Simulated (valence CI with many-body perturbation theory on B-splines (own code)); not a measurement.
# Mt²⁸⁺: electric-dipole lines

Level of theory: relativistic CI+MBPT: three valence electrons over a frozen Dirac-Fock core [Xe] 4f14 5d10, a basis of 8 s, 8 p, 9 d, 9 f, 6 g, 3 h, 2 i functions for each j, with the one-electron correlation potential Σ1, the two-electron term Σ2, the three-electron term Σ3, Breit, model QED; selected CI, second order for the rest, scaled by the run's own slope (own B-spline code, finite nucleus).

No measured spectrum was set against this ion. As an estimate, large intervals hold to a few tenths of a per cent, small ones and those within an open d or f shell to about a per cent. Core correlation moves these levels by up to 13000 cm⁻¹, and in measured spectra 5 to 20 % of such shifts remained as error; rates that hang on mixing are uncertain with them. The start configuration was taken from a lighter ion of the sequence.

Lines 151 to 200 of 216 in falling wavelength, among levels below 205840 cm⁻¹, chosen from the strongest by gf and those to the six lowest levels. Wavelengths and rates use the calculated energies. Electric multipoles are in the length gauge, E1 and E2 with the static RPA response of the core. Weak lines are less certain than strong ones. Lines between different terms over intervals too small for the method are left out, as are lines whose strength nearly cancels. Where a level lies close to another of its J and parity, the split of strength between their lines is uncertain. The highest levels of a list are the least certain.

Levels are named by their leading jj configuration (3d3/2^4 stands for four electrons in 3d with j = 3/2), which in mixed levels can hold well under half, so a name can repeat and another be missing. Letters in brackets count levels of one name in rising energy.

```csv
λ vac (nm),Upper,Lower,A (s⁻¹),S (a.u.)
113.2,(5f7/2^2 6s) J=13/2,(5f5/2^2 5f7/2) J=15/2,6.91e+03,6.93e-05
113.2,(5f7/2^2 6s) J=9/2,(5f5/2^2 5f7/2) J=7/2 [b],3.37e+03,2.41e-05
112.3,(5f5/2 5f7/2^2) J=11/2 [b],(5f5/2^2 6s) J=9/2,5.64e+03,4.73e-05
112.0,(5f5/2 5f7/2^2) J=3/2 [b],(5f5/2^2 6s) J=3/2,2.47e+04,6.87e-05
111.3,(5f5/2 5f7/2^2) J=5/2 [b],(5f5/2^2 6s) J=5/2,1.53e+04,6.25e-05
110.3,(5f7/2^2 6s) J=7/2,(5f5/2^2 5f7/2) J=5/2 [b],7.71e+03,4.09e-05
109.6,(5f5/2 5f7/2^2) J=5/2 [a],(5f5/2^2 6s) J=7/2,1.07e+02,4.18e-07
109.2,(5f5/2 5f7/2 6s) J=11/2 [b],(5f5/2^2 5f7/2) J=11/2 [a],4.65e+03,3.59e-05
108.6,(5f7/2^3) J=11/2,(5f5/2 5f7/2 6s) J=11/2 [a],5.19e+03,3.93e-05
107.7,(5f7/2^3) J=5/2,(5f5/2 5f7/2 6s) J=7/2 [a],1.57e+04,5.79e-05
107.6,(5f5/2 5f7/2^2) J=9/2 [b],(5f5/2^2 6s) J=7/2,4.43e+03,2.72e-05
104.9,(5f5/2 5f7/2 6s) J=5/2 [a],(5f5/2^3) J=3/2,3.94e+04,1.35e-04
103.5,(5f5/2 5f7/2^2) J=5/2 [b],(5f5/2^2 6s) J=3/2,6.57e+03,2.16e-05
102.7,(5f5/2 5f7/2 6s) J=3/2 [a],(5f5/2^3) J=5/2,5.42e+04,1.16e-04
102.7,(5f5/2 5f7/2 6s) J=5/2 [b],(5f5/2^3) J=5/2,8.06e+03,2.59e-05
101.8,(5f7/2^2 6s) J=9/2,(5f5/2^2 5f7/2) J=7/2 [a],8.07e+03,4.21e-05
101.1,(5f5/2 5f7/2^2) J=7/2 [b],(5f5/2^2 6s) J=5/2,4.94e+03,2.01e-05
98.69,(5f7/2^2 6s) J=13/2,(5f5/2^2 5f7/2) J=13/2,4.35e+04,2.89e-04
96.36,(5f7/2^2 6s) J=5/2,(5f5/2^2 5f7/2) J=5/2 [b],6.56e+03,1.74e-05
94.50,(5f5/2 5f7/2 6s) J=11/2 [a],(5f5/2^3) J=9/2,1.91e+03,9.55e-06
92.78,(5f5/2 5f7/2^2) J=7/2 [c],(5f5/2^2 6s) J=5/2,1.27e+04,4.01e-05
92.31,(5f5/2 5f7/2 6s) J=3/2 [b],(5f5/2^3) J=5/2,8.95e+04,1.39e-04
92.02,(5f7/2^2 6s) J=9/2,(5f5/2^2 5f7/2) J=9/2 [a],2.85e+04,1.10e-04
91.88,(5f5/2 5f7/2 6s) J=9/2 [a],(5f5/2^3) J=9/2,7.95e+02,3.04e-06
91.84,(5f7/2^2 6s) J=7/2,(5f5/2^2 5f7/2) J=7/2 [a],3.34e+04,1.02e-04
90.00,(5f5/2 5f7/2 6s) J=7/2 [a],(5f5/2^3) J=9/2,2.56e+04,7.37e-05
89.95,(5f7/2^2 6s) J=7/2,(5f5/2^2 5f7/2) J=5/2 [a],6.06e+03,1.74e-05
89.77,(5f7/2^2 6s) J=11/2,(5f5/2^2 5f7/2) J=13/2,1.27e+05,5.46e-04
89.21,(5f5/2 5f7/2^2) J=5/2 [b],(5f5/2^2 6s) J=7/2,4.28e+03,9.00e-06
89.11,(5f5/2 5f7/2^2) J=7/2 [b],(5f5/2^2 6s) J=9/2,3.42e+04,9.56e-05
88.54,(5f5/2 5f7/2 6s) J=3/2 [a],(5f5/2^3) J=3/2,4.19e+03,5.74e-06
88.53,(5f5/2 5f7/2 6s) J=5/2 [b],(5f5/2^3) J=3/2,1.14e+03,2.33e-06
88.51,(5f7/2^2 6s) J=3/2,(5f5/2^2 5f7/2) J=5/2 [b],1.53e+05,2.09e-04
86.30,(5f5/2 5f7/2^2) J=9/2 [c],(5f5/2^2 6s) J=9/2,3.45e+03,1.10e-05
84.15,(5f5/2 5f7/2 6s) J=9/2 [b],(5f5/2^3) J=9/2,9.79e+04,2.88e-04
83.78,(5f7/2^2 6s) J=7/2,(5f5/2^2 5f7/2) J=9/2 [a],1.25e+05,2.91e-04
82.59,(5f5/2 5f7/2^2) J=7/2 [c],(5f5/2^2 6s) J=9/2,2.99e+05,6.65e-04
82.52,(5f5/2 5f7/2^2) J=7/2 [b],(5f5/2^2 6s) J=7/2,4.28e+03,9.50e-06
81.40,(5f7/2^2 6s) J=9/2,(5f5/2^2 5f7/2) J=11/2 [a],3.20e+03,8.51e-06
80.99,(5f5/2 5f7/2 6s) J=7/2 [b],(5f5/2^3) J=9/2,1.41e+05,2.96e-04
80.95,(5f7/2^2 6s) J=13/2,(5f5/2^2 5f7/2) J=11/2 [a],2.33e+01,8.54e-08
80.71,(5f7/2^2 6s) J=5/2,(5f5/2^2 5f7/2) J=3/2 [a],1.49e+04,2.32e-05
80.70,(5f5/2 5f7/2 6s) J=3/2 [b],(5f5/2^3) J=3/2,1.93e+05,2.00e-04
80.44,(5f7/2^2 6s) J=5/2,(5f5/2^2 5f7/2) J=5/2 [a],5.83e+04,8.98e-05
80.11,(5f5/2 5f7/2^2) J=9/2 [c],(5f5/2^2 6s) J=7/2,6.39e+03,1.62e-05
77.65,(5f7/2 6s^2) J=7/2,(5f5/2^2 6s) J=9/2,5.15e+04,9.52e-05
76.90,(5f5/2 5f7/2^2) J=7/2 [c],(5f5/2^2 6s) J=7/2,3.54e+04,6.35e-05
75.13,(5f7/2^2 6s) J=3/2,(5f5/2^2 5f7/2) J=3/2 [a],1.66e+05,1.39e-04
75.00,(5f5/2 5f7/2 6s) J=1/2,(5f5/2^3) J=3/2,1.93e+05,8.02e-05
74.89,(5f7/2^2 6s) J=3/2,(5f5/2^2 5f7/2) J=5/2 [a],7.30e+04,6.05e-05
```

Timing: the run behind this took 2.5 min (wall time) on one thread of Intel Xeon at 2.3 GHz. The host was shared with other jobs.
